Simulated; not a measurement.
Reactions of CH5GeN, SMILES `[CH3][Ge][NH2]`.

Isolated molecules relaxed with PBE0-D4/def2-TZVP; ΔE leaves out vibrations. CCSD(T)/CBS adds triple-zeta CCSD(T) − MP2 to the extrapolated MP2 energy (def2 sets, frozen cores). This one scheme is used for every species, atoms too. DFT in def2-TZVPP. No spin–orbit coupling; open shells (•) take unrestricted orbitals. Spin–orbit coupling would lower the free atoms: a little for C; clearly for Ge. Bonds to Br, Ge are less sure, by a few kJ/mol each and by 10 to 20 or more in all where they break to atoms, as the def2 sets lack core-valence functions. Scalar relativity is left out up to krypton. Each species was taken in one conformer, which may not be the lowest.

```json
{"reaction": "`[CH3][Ge][NH2]` + `NBO` → `CNBO` + `[NH2][GeH]`", "LDA (SPW92) (eV)": "0.63", "MP2/CBS(def2) (eV)": "0.82", "CCSD(T)/CBS(def2) (eV)": "0.74"}
{"reaction": "`[CH3][Ge][NH2]` + `F[Si](F)(Cl)O[SiH3]` → `[NH2][Ge][O][SiH3]` + `C[Si](F)(F)Cl`", "LDA (SPW92) (eV)": "-0.10", "MP2/CBS(def2) (eV)": "0.00", "CCSD(T)/CBS(def2) (eV)": "0.03"}
{"reaction": "`[CH3][Ge][NH2]` → C• + Ge• + 5 H• + N•", "LDA (SPW92) (eV)": "32.16", "MP2/CBS(def2) (eV)": "28.39", "CCSD(T)/CBS(def2) (eV)": "28.26"}
{"reaction": "`[CH3][Ge][NH2]` + HCl → `[CH3][Ge][Cl]` + NH₃", "LDA (SPW92) (eV)": "-0.48", "MP2/CBS(def2) (eV)": "-0.55", "CCSD(T)/CBS(def2) (eV)": "-0.54"}
{"reaction": "`[CH3][Ge][NH2]` → `C=[N][GeH3]`", "LDA (SPW92) (eV)": "1.36", "MP2/CBS(def2) (eV)": "1.34", "CCSD(T)/CBS(def2) (eV)": "1.27"}
{"reaction": "`[CH3][Ge][NH2]` + H₂S → `[NH2][Ge][SH]` + CH₄", "LDA (SPW92) (eV)": "-1.27", "MP2/CBS(def2) (eV)": "-1.27", "CCSD(T)/CBS(def2) (eV)": "-1.22"}
{"reaction": "`[CH3][Ge][NH2]` → `[CH2]1[NH][GeH2]1`", "LDA (SPW92) (eV)": "1.66", "MP2/CBS(def2) (eV)": "1.80", "CCSD(T)/CBS(def2) (eV)": "1.84"}
{"reaction": "`[CH3][Ge][NH2]` + `CBr` → `[CH3][Ge][Br]` + CH₃NH₂", "LDA (SPW92) (eV)": "-0.39", "MP2/CBS(def2) (eV)": "-0.33", "CCSD(T)/CBS(def2) (eV)": "-0.36"}
{"reaction": "`[CH3][Ge][NH2]` + `O[SiH3]` → `[NH2][Ge][O][SiH3]` + CH₄", "LDA (SPW92) (eV)": "-1.19", "MP2/CBS(def2) (eV)": "-1.26", "CCSD(T)/CBS(def2) (eV)": "-1.23"}
```

Largest T1 diagnostic: 0.015, for `[NH2][GeH]`.

Wall times of runs on species here (2 to 10 atoms): PBE0-D4/def2-TZVPP single point (19 runs), 0.2 to 3.7 s each on 2 to 4 threads; CCSD(T)/def2-TZVPP single point (19 runs), 0.25 s to 2.5 min each on 2 to 4 threads, plus one NVIDIA H100 GPU for 2 of the runs; PBE0-D4/def2-TZVP relaxation (19 runs), 0.6 to 52 s each on 2 to 4 threads; PBE0-D4/def2-TZVP vibrational analysis (19 runs), 1.5 s to 2.7 min each on 2 to 4 threads. They ran on various AMD EPYC, Arm Neoverse and Intel Xeon processors (where recorded). Some hosts and some GPUs were shared with other jobs. The program was a development build.
